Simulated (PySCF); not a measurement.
PySCF input file for C₅H₄F₂O, SMILES C=C=C1CC(F)(F)O1, ωB97X/def2-TZVP. Coordinates come from a B3LYP-D3(BJ)/def2-SVP optimisation. The structure was generated by enumeration, and PubChem lists no compound with its InChIKey, so it may never have been made.

```python
import numpy as np
from pyscf import gto, scf, dft, lo
from pyscf.data import radii

mol = gto.M(
    atom='''
    C     3.42030554    0.11353961   -0.00000000
    C     2.11283166    0.03159906    0.00000000
    C     0.81351255   -0.08384466   -0.00000000
    C    -0.22845923   -1.18531809   -0.00000001
    C    -1.19854300    0.00331173   -0.00000000
    F    -1.98366900    0.13862452   -1.07862772
    F    -1.98366901    0.13862450    1.07862772
    O    -0.15667668    0.94159358    0.00000002
    H     3.99509626    0.15240494    0.93407882
    H     3.99509626    0.15240497   -0.93407880
    H    -0.27431102   -1.80426286    0.90590701
    H    -0.27431102   -1.80426283   -0.90590706
    ''',
    basis='def2-TZVP',
    charge=0,
    spin=0,
    symmetry=True,
    max_memory=1600,
    verbose=4,
)
mf = dft.RKS(mol, xc='wb97x').density_fit(auxbasis='def2-universal-jkfit')
mf.grids.level = 3
mf.conv_tol = 1e-10
mf.max_cycle = 100
mf.kernel()
mf.analyze()

# [left out here: the lines that compute and print the populations, bond orders and multipoles]
```

Program output:

```
PySCF version 2.14.0

[INPUT] verbose = 4
[INPUT] num. atoms = 12
[INPUT] num. electrons = 60
[INPUT] charge = 0
[INPUT] spin (= nelec alpha-beta = 2S) = 0
[INPUT] symmetry True subgroup None
[INPUT] Mole.unit = angstrom
[INPUT] Symbol           X                Y                Z      unit          X                Y                Z       unit  Magmom
[INPUT]  1 C      3.420305540000   0.113539610000   0.000000000000 AA    6.463440732933   0.214558767190   0.000000000000 Bohr   0.0
[INPUT]  2 C      2.112831660000   0.031599060000   0.000000000000 AA    3.992673184710   0.059713569194   0.000000000000 Bohr   0.0
[INPUT]  3 C      0.813512550000  -0.083844660000   0.000000000000 AA    1.537315918397  -0.158443444407   0.000000000000 Bohr   0.0
[INPUT]  4 C     -0.228459230000  -1.185318090000  -0.000000010000 AA   -0.431725375329  -2.239926560593  -0.000000018897 Bohr   0.0
[INPUT]  5 C     -1.198543000000   0.003311730000   0.000000000000 AA   -2.264918018515   0.006258262699   0.000000000000 Bohr   0.0
[INPUT]  6 F     -1.983669000000   0.138624520000  -1.078627720000 AA   -3.748591131790   0.261962376949  -2.038310981164 Bohr   0.0
[INPUT]  7 F     -1.983669010000   0.138624500000   1.078627720000 AA   -3.748591150687   0.261962339155   2.038310981164 Bohr   0.0
[INPUT]  8 O     -0.156676680000   0.941593580000   0.000000020000 AA   -0.296076015306   1.779353986849   0.000000037795 Bohr   0.0
[INPUT]  9 H      3.995096260000   0.152404940000   0.934078820000 AA    7.549637772674   0.288003596631   1.765153148557 Bohr   0.0
[INPUT] 10 H      3.995096260000   0.152404970000  -0.934078800000 AA    7.549637772674   0.288003653323  -1.765153110762 Bohr   0.0
[INPUT] 11 H     -0.274311020000  -1.804262860000   0.905907010000 AA   -0.518372700750  -3.409562662124   1.711916143224 Bohr   0.0
[INPUT] 12 H     -0.274311020000  -1.804262830000  -0.905907060000 AA   -0.518372700750  -3.409562605433  -1.711916237710 Bohr   0.0

nuclear repulsion = 364.433349237131
[...]
pop of  0 C 4dz^2         0.00001
pop of  0 C 4dxz          0.00032
pop of  0 C 4dx2-y2       0.00003
pop of  0 C 4f-3          0.00015
pop of  0 C 4f-2          0.00001
pop of  0 C 4f-1          0.00007
pop of  0 C 4f+0          0.00008
pop of  0 C 4f+1          0.00104
pop of  0 C 4f+2          0.00062
pop of  0 C 4f+3          0.00047
pop of  1 C 1s            1.99990
pop of  1 C 2s            0.93553
pop of  1 C 3s            0.00592
pop of  1 C 4s            0.00078
pop of  1 C 5s            0.00024
pop of  1 C 2px           1.08055
pop of  1 C 2py           0.97216
pop of  1 C 2pz           1.03599
pop of  1 C 3px           0.00517
pop of  1 C 3py           0.00367
pop of  1 C 3pz           0.00496
pop of  1 C 4px           0.00115
pop of  1 C 4py           0.00019
pop of  1 C 4pz           0.00010
pop of  1 C 3dxy          0.00064
pop of  1 C 3dyz          0.00011
pop of  1 C 3dz^2         0.00082
pop of  1 C 3dxz          0.00115
pop of  1 C 3dx2-y2       0.00232
pop of  1 C 4dxy          0.00038
pop of  1 C 4dyz          0.00003
pop of  1 C 4dz^2         0.00001
pop of  1 C 4dxz          0.00039
pop of  1 C 4dx2-y2       0.00004
pop of  1 C 4f-3          0.00069
pop of  1 C 4f-2          0.00005
pop of  1 C 4f-1          0.00005
pop of  1 C 4f+0          0.00031
pop of  1 C 4f+1          0.00119
pop of  1 C 4f+2          0.00047
pop of  1 C 4f+3          0.00189
pop of  2 C 1s            1.99991
pop of  2 C 2s            0.91178
pop of  2 C 3s            0.00597
pop of  2 C 4s            0.00086
pop of  2 C 5s            0.00020
pop of  2 C 2px           0.96759
pop of  2 C 2py           0.85154
pop of  2 C 2pz           1.06306
pop of  2 C 3px           0.00450
pop of  2 C 3py           0.00625
pop of  2 C 3pz           0.00267
pop of  2 C 4px           0.00180
pop of  2 C 4py           0.00017
pop of  2 C 4pz           0.00043
pop of  2 C 3dxy          0.00154
pop of  2 C 3dyz          0.00144
pop of  2 C 3dz^2         0.00209
pop of  2 C 3dxz          0.00396
pop of  2 C 3dx2-y2       0.00243
pop of  2 C 4dxy          0.00065
pop of  2 C 4dyz          0.00012
pop of  2 C 4dz^2         0.00021
pop of  2 C 4dxz          0.00020
pop of  2 C 4dx2-y2       0.00044
pop of  2 C 4f-3          0.00050
pop of  2 C 4f-2          0.00008
pop of  2 C 4f-1          0.00031
pop of  2 C 4f+0          0.00059
pop of  2 C 4f+1          0.00124
pop of  2 C 4f+2          0.00024
pop of  2 C 4f+3          0.00081
pop of  3 C 1s            1.99991
pop of  3 C 2s            1.02435
pop of  3 C 3s            0.00277
pop of  3 C 4s            0.00123
pop of  3 C 5s            0.00007
pop of  3 C 2px           0.99324
pop of  3 C 2py           1.05585
pop of  3 C 2pz           1.15827
pop of  3 C 3px           0.00429
pop of  3 C 3py           0.00422
pop of  3 C 3pz           0.00329
pop of  3 C 4px           0.00065
pop of  3 C 4py           0.00079
pop of  3 C 4pz           0.00071
pop of  3 C 3dxy          0.00217
pop of  3 C 3dyz          0.00105
pop of  3 C 3dz^2         0.00291
pop of  3 C 3dxz          0.00081
pop of  3 C 3dx2-y2       0.00115
pop of  3 C 4dxy          0.00016
pop of  3 C 4dyz          0.00057
pop of  3 C 4dz^2         0.00025
pop of  3 C 4dxz          0.00027
pop of  3 C 4dx2-y2       0.00033
pop of  3 C 4f-3          0.00046
pop of  3 C 4f-2          0.00006
pop of  3 C 4f-1          0.00139
pop of  3 C 4f+0          0.00004
pop of  3 C 4f+1          0.00002
pop of  3 C 4f+2          0.00037
pop of  3 C 4f+3          0.00016
pop of  4 C 1s            1.99993
pop of  4 C 2s            0.87645
pop of  4 C 3s            0.01065
pop of  4 C 4s            0.00040
pop of  4 C 5s            0.00015
pop of  4 C 2px           0.73885
pop of  4 C 2py           0.90744
pop of  4 C 2pz           0.67145
pop of  4 C 3px           0.01096
pop of  4 C 3py           0.01134
pop of  4 C 3pz           0.01360
pop of  4 C 4px           0.00048
pop of  4 C 4py           0.00019
pop of  4 C 4pz           0.00082
pop of  4 C 3dxy          0.00527
pop of  4 C 3dyz          0.00462
pop of  4 C 3dz^2         0.00647
pop of  4 C 3dxz          0.00494
pop of  4 C 3dx2-y2       0.00269
pop of  4 C 4dxy          0.00040
pop of  4 C 4dyz          0.00017
pop of  4 C 4dz^2         0.00044
pop of  4 C 4dxz          0.00085
pop of  4 C 4dx2-y2       0.00052
pop of  4 C 4f-3          0.00031
pop of  4 C 4f-2          0.00044
pop of  4 C 4f-1          0.00007
pop of  4 C 4f+0          0.00064
pop of  4 C 4f+1          0.00123
pop of  4 C 4f+2          0.00041
pop of  4 C 4f+3          0.00046
pop of  5 F 1s            1.99997
pop of  5 F 2s            1.83214
pop of  5 F 3s            0.00508
pop of  5 F 4s            0.00086
pop of  5 F 5s            0.00004
pop of  5 F 2px           1.80075
pop of  5 F 2py           1.93612
pop of  5 F 2pz           1.68254
pop of  5 F 3px           0.00275
pop of  5 F 3py           0.00337
pop of  5 F 3pz           0.00242
pop of  5 F 4px           0.00030
pop of  5 F 4py           0.00021
pop of  5 F 4pz           0.00035
pop of  5 F 3dxy          0.00061
pop of  5 F 3dyz          0.00109
pop of  5 F 3dz^2         0.00224
pop of  5 F 3dxz          0.00361
pop of  5 F 3dx2-y2       0.00086
pop of  5 F 4dxy          0.00007
pop of  5 F 4dyz          0.00012
pop of  5 F 4dz^2         0.00028
pop of  5 F 4dxz          0.00043
pop of  5 F 4dx2-y2       0.00011
pop of  5 F 4f-3          0.00001
pop of  5 F 4f-2          0.00005
pop of  5 F 4f-1          0.00003
pop of  5 F 4f+0          0.00006
pop of  5 F 4f+1          0.00018
pop of  5 F 4f+2          0.00009
pop of  5 F 4f+3          0.00001
pop of  6 F 1s            1.99997
pop of  6 F 2s            1.83214
pop of  6 F 3s            0.00508
pop of  6 F 4s            0.00086
pop of  6 F 5s            0.00004
pop of  6 F 2px           1.80075
pop of  6 F 2py           1.93612
pop of  6 F 2pz           1.68254
pop of  6 F 3px           0.00275
pop of  6 F 3py           0.00337
pop of  6 F 3pz           0.00242
pop of  6 F 4px           0.00030
pop of  6 F 4py           0.00021
pop of  6 F 4pz           0.00035
pop of  6 F 3dxy          0.00061
pop of  6 F 3dyz          0.00109
pop of  6 F 3dz^2         0.00224
pop of  6 F 3dxz          0.00361
pop of  6 F 3dx2-y2       0.00086
pop of  6 F 4dxy          0.00007
pop of  6 F 4dyz          0.00012
pop of  6 F 4dz^2         0.00028
pop of  6 F 4dxz          0.00043
pop of  6 F 4dx2-y2       0.00011
pop of  6 F 4f-3          0.00001
pop of  6 F 4f-2          0.00005
pop of  6 F 4f-1          0.00003
pop of  6 F 4f+0          0.00006
pop of  6 F 4f+1          0.00018
pop of  6 F 4f+2          0.00009
pop of  6 F 4f+3          0.00001
pop of  7 O 1s            1.99996
pop of  7 O 2s            1.65750
pop of  7 O 3s            0.00482
pop of  7 O 4s            0.00093
pop of  7 O 5s            0.00005
pop of  7 O 2px           1.25791
pop of  7 O 2py           1.58940
pop of  7 O 2pz           1.81502
pop of  7 O 3px           0.00720
pop of  7 O 3py           0.00214
pop of  7 O 3pz           0.00395
pop of  7 O 4px           0.00020
pop of  7 O 4py           0.00047
pop of  7 O 4pz           0.00050
pop of  7 O 3dxy          0.00510
pop of  7 O 3dyz          0.00358
pop of  7 O 3dz^2         0.00345
pop of  7 O 3dxz          0.00032
pop of  7 O 3dx2-y2       0.00191
pop of  7 O 4dxy          0.00017
pop of  7 O 4dyz          0.00027
pop of  7 O 4dz^2         0.00042
pop of  7 O 4dxz          0.00010
pop of  7 O 4dx2-y2       0.00017
pop of  7 O 4f-3          0.00019
pop of  7 O 4f-2          0.00001
pop of  7 O 4f-1          0.00022
pop of  7 O 4f+0          0.00018
pop of  7 O 4f+1          0.00014
pop of  7 O 4f+2          0.00001
pop of  7 O 4f+3          0.00002
pop of  8 H 1s            0.85039
pop of  8 H 2s            0.00570
pop of  8 H 3s            0.00266
pop of  8 H 2px           0.00028
pop of  8 H 2py           0.00014
pop of  8 H 2pz           0.00067
pop of  9 H 1s            0.85039
pop of  9 H 2s            0.00570
pop of  9 H 3s            0.00266
pop of  9 H 2px           0.00028
pop of  9 H 2py           0.00014
pop of  9 H 2pz           0.00067
pop of  10 H 1s           0.84550
pop of  10 H 2s           0.00525
pop of  10 H 3s           0.00263
pop of  10 H 2px          0.00007
pop of  10 H 2py          0.00035
pop of  10 H 2pz          0.00054
pop of  11 H 1s           0.84550
pop of  11 H 2s           0.00525
pop of  11 H 3s           0.00263
pop of  11 H 2px          0.00007
pop of  11 H 2py          0.00035
pop of  11 H 2pz          0.00054
 [note: PySCF takes these on meta-Lowdin orbitals]
 ** Mulliken atomic charges  **
charge of    0C =     -0.23690
charge of    1C =     -0.05686
charge of    2C =      0.16643
charge of    3C =     -0.26181
charge of    4C =      0.72735
charge of    5F =     -0.27677
charge of    6F =     -0.27677
charge of    7O =     -0.35631
charge of    8H =      0.14016
charge of    9H =      0.14016
charge of   10H =      0.14566
charge of   11H =      0.14566
Dipole moment(X, Y, Z, Debye):  2.05000, -2.27215, -0.00000
Mulliken charges [-0.126  -0.0777 -0.002  -0.2232  0.4376 -0.1734 -0.1734 -0.2628  0.1534
  0.1534  0.1471  0.1471] spin [0. 0. 0. 0. 0. 0. 0. 0. 0. 0. 0. 0.]
lowdin charges [-0.1672 -0.0885 -0.2278 -0.1474 -0.6064  0.1921  0.1921  0.272   0.1386
  0.1386  0.152   0.152 ] spin [0. 0. 0. 0. 0. 0. 0. 0. 0. 0. 0. 0.]
meta_lowdin charges [-0.2369 -0.0569  0.1664 -0.2618  0.7274 -0.2768 -0.2768 -0.3563  0.1402
  0.1402  0.1457  0.1457] spin [0. 0. 0. 0. 0. 0. 0. 0. 0. 0. 0. 0.]
IAO charges [-0.2968 -0.0497  0.1707 -0.3265  0.7604 -0.2881 -0.2881 -0.3719  0.1689
  0.1689  0.1761  0.1761] spin [0. 0. 0. 0. 0. 0. 0. 0. 0. 0. 0. 0.]
bond order C1-C2: Mayer 1.875, Wiberg (Lowdin) 2.174
bond order C1-C3: Mayer 0.058, Wiberg (Lowdin) 0.337
bond order C2-C3: Mayer 1.791, Wiberg (Lowdin) 1.969
bond order C2-C4: Mayer -0.032, Wiberg (Lowdin) 0.180
bond order C3-C4: Mayer 1.018, Wiberg (Lowdin) 1.120
bond order C3-C5: Mayer 0.005, Wiberg (Lowdin) 0.369
bond order C4-C5: Mayer 1.014, Wiberg (Lowdin) 1.106
bond order C5-F6: Mayer 1.148, Wiberg (Lowdin) 1.759
bond order C5-F7: Mayer 1.148, Wiberg (Lowdin) 1.759
bond order C2-O8: Mayer -0.008, Wiberg (Lowdin) 0.165
bond order C3-O8: Mayer 1.036, Wiberg (Lowdin) 1.374
bond order C4-O8: Mayer -0.034, Wiberg (Lowdin) 0.202
bond order C5-O8: Mayer 1.114, Wiberg (Lowdin) 1.449
bond order C1-H9: Mayer 0.946, Wiberg (Lowdin) 0.874
bond order C2-H9: Mayer -0.004, Wiberg (Lowdin) 0.125
bond order C1-H10: Mayer 0.946, Wiberg (Lowdin) 0.874
bond order C2-H10: Mayer -0.004, Wiberg (Lowdin) 0.125
bond order C4-H11: Mayer 0.944, Wiberg (Lowdin) 0.854
bond order C4-H12: Mayer 0.944, Wiberg (Lowdin) 0.854
dipole / D [ 2.05   -2.2722 -0.    ] traceless quadrupole (Buckingham) / D A [[ 3.435   2.194   0.    ]
 [ 2.194  -1.3196  0.    ]
 [ 0.      0.     -2.1154]]
ESP charges [-0.4279 -0.0099  0.2241 -0.5947  0.6815 -0.2112 -0.2112 -0.3194  0.2069
  0.2069  0.2274  0.2274]
```

The calculation finished and met its thresholds.
